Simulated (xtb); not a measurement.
C6H5CuO, quintet, at a GFN2-xTB geometry of the parent state (such geometries of metal compounds can be far from the true shape) (another spin typed on purpose, not shown lowest); xtb 6.7.1 with GFN1-xTB.

Input for xtb:
```
$ xtb mol.xyz --gfn 1 --chrg 0 --uhf 4 --json

# file mol.xyz
13

Cu     0.18570993     0.08131519     0.31045826
C     -1.69158748    -0.52365510    -0.52738324
C     -0.70150524    -1.47033567    -0.87167620
C      0.28648960    -0.81046375    -1.63550854
C     -0.09297826     0.54404009    -1.76328993
C     -1.31549713     0.72129759    -1.07843083
H     -2.61114127    -0.73229888    -0.00827553
H     -0.73605161    -2.52519129    -0.66032254
H      1.13508477    -1.27547793    -2.10692370
H      0.41642099     1.28977982    -2.34892538
H     -1.89887404     1.62548294    -1.05188948
O      1.63071372     0.71402643     2.72612537
C      1.05895574     0.46367574     1.77029609
```

It wrote (shortened):

```
   ID    Z sym.   atoms
    1   29 Cu     1
    2    6 C      2-6, 13
    3    1 H      7-11
    4    8 O      12

           -------------------------------------------------
          |                Calculation Setup                |
           -------------------------------------------------

molecular fragmentation (1/2 indicates fragments):
1111111111122
# atoms in fragment 1/2:    11     2
 fragment masses (1/2) :      128.64       28.01
CMA distance (Bohr)    :   6.229
constraining FC (au)   :  0.0500

           -------------------------------------------------
          |                 G F N 1 - x T B                 |
           -------------------------------------------------

          ...................................................
          :                      SETUP                      :
          :.................................................:
          :  # basis functions                  48          :
          :  # atomic orbitals                  47          :
          :  # shells                           27          :
          :  # electrons                        46          :
          :  # halogen bonds                     0          :
          :  max. iterations                   250          :
          :  Hamiltonian                  GFN1-xTB          :
          :  restarted?                      false          :
          :  GBSA solvation                  false          :
          :  PC potential                    false          :
          :  electronic temp.          300.0000000     K    :
          :  accuracy                    1.0000000          :
          :  -> integral cutoff          0.2500000E+02      :
          :  -> integral neglect         0.1000000E-07      :
          :  -> SCF convergence          0.1000000E-05 Eh   :
          :  -> wf. convergence          0.2000000E-04 e    :
          :  Broyden damping             0.4000000          :
          :  net charge                          0          :
          :  unpaired electrons                  4          :
          ...................................................

 iter      E             dE          RMSdq      gap      omega  full diag
   1    -24.3386811 -0.243387E+02  0.103E+01    0.57       0.0  T
   2    -23.4687828  0.869898E+00  0.865E+00    2.44       1.0  T
   3    -23.8826433 -0.413861E+00  0.571E+00    4.96       1.0  T
   4    -24.0907032 -0.208060E+00  0.338E+00    3.55       1.0  T
   5    -24.3608062 -0.270103E+00  0.192E+00    0.69       1.0  T
   6    -24.3618144 -0.100812E-02  0.181E+00    0.59       1.0  T
   7    -24.3941300 -0.323157E-01  0.166E+00    0.04       1.0  T
   8    -24.3540149  0.401151E-01  0.183E+00    0.65       1.0  T
   9    -24.4541973 -0.100182E+00  0.869E-01    0.01       1.0  T
  10    -24.4402512  0.139461E-01  0.103E+00    0.11       1.0  T
  11    -24.4609437 -0.206925E-01  0.710E-01    0.08       1.0  T
  12    -24.3342178  0.126726E+00  0.192E+00    0.07       1.0  T
  13    -24.4258069 -0.915891E-01  0.120E+00    0.13       1.0  T
  14    -24.4732739 -0.474670E-01  0.439E-01    0.01       1.0  T
  15    -24.4783632 -0.508929E-02  0.256E-01    0.05       1.0  T
  16    -24.4806491 -0.228591E-02  0.728E-02    0.03       1.0  T
  17    -24.4808397 -0.190600E-03  0.262E-02    0.03       1.1  T
  18    -24.4806854  0.154336E-03  0.682E-02    0.04       1.0  T
  19    -24.4808624 -0.177006E-03  0.126E-03    0.03      22.0  T
  20    -24.4808506  0.117814E-04  0.176E-02    0.03       1.6  T
  21    -24.4808623 -0.117341E-04  0.140E-03    0.03      19.8  T
  22    -24.4808624 -0.657596E-07  0.498E-04    0.03      55.7  T
  23    -24.4808624 -0.826457E-08  0.172E-04    0.03     161.5  T
  24    -24.4808624 -0.934282E-09  0.721E-05    0.03     384.9  T

   *** convergence criteria satisfied after 24 iterations ***

         :::::::::::::::::::::::::::::::::::::::::::::::::::::
         ::                     SUMMARY                     ::
[...]
         :: total energy             -24.160784245529 Eh    ::
[...]
        23        1.0082           -0.4183531             -11.3840
        24        0.6520           -0.2211049              -6.0166
        25        0.6520           -0.2211049              -6.0166 (HOMO)
        26        0.3480           -0.2199120              -5.9841 (LUMO)
        27        0.3480           -0.2199120              -5.9841
        28                         -0.1222629              -3.3269
        29                         -0.1222629              -3.3269
        30                         -0.1151254              -3.1327
        31                         -0.1003014              -2.7293
        32                         -0.1003014              -2.7293
        33                          0.0531258               1.4456
        34                          0.0531258               1.4456
        35                          0.1197385               3.2582
        36                          0.1931404               5.2556
       ...                                ...                  ...
        47                          1.4577348              39.6670
      -------------------------------------------------------------
                  HL-Gap            0.0011929 Eh            0.0325 eV
             Fermi-level           -0.3217098 Eh           -8.7542 eV

  Mulliken/CM5 charges         n(s)   n(p)   n(d)
     1Cu    0.43105  0.65997   0.622  0.869  9.078
     2C    -0.05972 -0.14440   1.061  2.999  0.000
     3C    -0.05972 -0.14440   1.061  2.999  0.000
     4C    -0.05972 -0.14440   1.061  2.999  0.000
     5C    -0.05972 -0.14440   1.061  2.999  0.000
     6C    -0.05972 -0.14440   1.061  2.999  0.000
     7H     0.04659  0.10240   0.953  0.000  0.000
     8H     0.04659  0.10240   0.953  0.000  0.000
     9H     0.04659  0.10240   0.953  0.000  0.000
    10H     0.04659  0.10240   0.953  0.000  0.000
    11H     0.04659  0.10240   0.953  0.000  0.000
    12O    -0.42172 -0.47138   1.720  4.701  0.000
    13C     0.05634  0.02141   1.122  2.822  0.000

Wiberg/Mayer (AO) data.
largest (>0.10) Wiberg bond orders for each atom

 ---------------------------------------------------------------------------
     #   Z sym  total        # sym  WBO       # sym  WBO       # sym  WBO
 ---------------------------------------------------------------------------
     1  29 Cu   2.924 --    13 C    1.137     5 C    0.333     4 C    0.333
                             2 C    0.333     6 C    0.333     3 C    0.333
     2   6 C    3.678 --     3 C    1.155     6 C    1.155     7 H    0.966
                             1 Cu   0.333
     3   6 C    3.678 --     4 C    1.155     2 C    1.155     8 H    0.966
                             1 Cu   0.333
     4   6 C    3.678 --     5 C    1.155     3 C    1.155     9 H    0.966
                             1 Cu   0.333
     5   6 C    3.678 --     4 C    1.155     6 C    1.155    10 H    0.966
                             1 Cu   0.333
     6   6 C    3.678 --     5 C    1.155     2 C    1.155    11 H    0.966
                             1 Cu   0.333
     7   1 H    1.000 --     2 C    0.966
     8   1 H    1.000 --     3 C    0.966
     9   1 H    1.000 --     4 C    0.966
    10   1 H    1.000 --     5 C    0.966
    11   1 H    1.000 --     6 C    0.966
    12   8 O    1.964 --    13 C    1.872
    13   6 C    3.049 --    12 O    1.872     1 Cu   1.137
 ---------------------------------------------------------------------------

Topologies differ in total number of bonds
Writing topology from bond orders to xtbtopo.mol

 dipole moment from electron density (au)
     X       Y       Z
  -1.3371  -0.5854  -2.2352  total (Debye):    6.785

           -------------------------------------------------
          | TOTAL ENERGY              -24.160784245529 Eh   |
          | GRADIENT NORM               0.242417898516 Eh/α |
          | HOMO-LUMO GAP               0.032459905593 eV   |
           -------------------------------------------------

normal termination of xtb
```
